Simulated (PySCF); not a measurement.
## `F[C@]1(OC)O[C@]1(C)F`, C$_{4}$H$_{6}$F$_{2}$O$_{2}$

Geometry:
| atom | x (Å) | y (Å) | z (Å) |
| --- | --- | --- | --- |
| C1 | -2.303 | -0.134 | 0.001 |
| O2 | -0.982 | -0.456 | -0.457 |
| C3 | -0.140 | 0.584 | -0.465 |
| F4 | -0.475 | 1.530 | -1.383 |
| O5 | 0.324 | 1.114 | 0.728 |
| C6 | 1.263 | 0.455 | -0.071 |
| C7 | 1.897 | -0.815 | 0.408 |
| F8 | 2.143 | 1.294 | -0.674 |
| H9 | -2.768 | 0.596 | -0.664 |
| H10 | -2.852 | -1.072 | -0.024 |
| H11 | -2.261 | 0.261 | 1.018 |
| H12 | 2.389 | -1.303 | -0.429 |
| H13 | 2.633 | -0.584 | 1.175 |
| H14 | 1.131 | -1.469 | 0.815 |

Theory: PySCF, GIAO BHandHLYP/pcSseg-1 magnetisability, rotational g tensor and spin-rotation constants, non-relativistic, gas phase. Geometry: GFN2-xTB.

How diamagnetic is it, and how anisotropic?

Isotropic -1145 × 10⁻³⁰ J/T², or -69.0 × 10⁻⁶ cm³/mol; principal values -1217, -1160, -1058 × 10⁻³⁰ J/T², anisotropy 140 × 10⁻³⁰ J/T² (root of half the summed squared differences of the principal values). The susceptibility is in cgs units.

Split it along the inertial axes a, b, c into diamagnetic and paramagnetic parts about the centre of mass, with the quadrupole moment.


| axis | χ (10⁻⁶ cm³/mol) | diamagnetic (10⁻⁶ cm³/mol) | paramagnetic (10⁻⁶ cm³/mol) | summed x² of all electrons (Å²) | quadrupole Θ (D Å) |
| --- | --- | --- | --- | --- | --- |
| a | -68.9 | -412.7 | 343.8 | 156.9 | +8.12 |
| b | -72.2 | -785.1 | 712.9 | 69.1 | -3.07 |
| c | -65.8 | -958.5 | 892.7 | 28.2 | -5.05 |

Anisotropies 2χaa − χbb − χcc = +0.3 and 2χbb − χaa − χcc = -9.7 × 10⁻⁶ cm³/mol. Θ is traceless in Buckingham's convention.

And the rotational g tensor?


| axis | rotational constant (GHz) | g | nuclear part | electronic part |
| --- | --- | --- | --- | --- |
| a | 3.5743 | -0.0236 | 0.5537 | -0.5774 |
| b | 1.6820 | -0.0033 | 0.5601 | -0.5634 |
| c | 1.3458 | -0.0059 | 0.5585 | -0.5644 |

Asymmetric top; isotopes 12C, 19F, 1H, 16O; no vibrational averaging.

Run time: the PySCF run behind this (14 atoms in its input) took 27 s on one thread of Arm Neoverse V1, with a peak memory of 0.75 GiB. The host was shared with other jobs, which can slow a run.
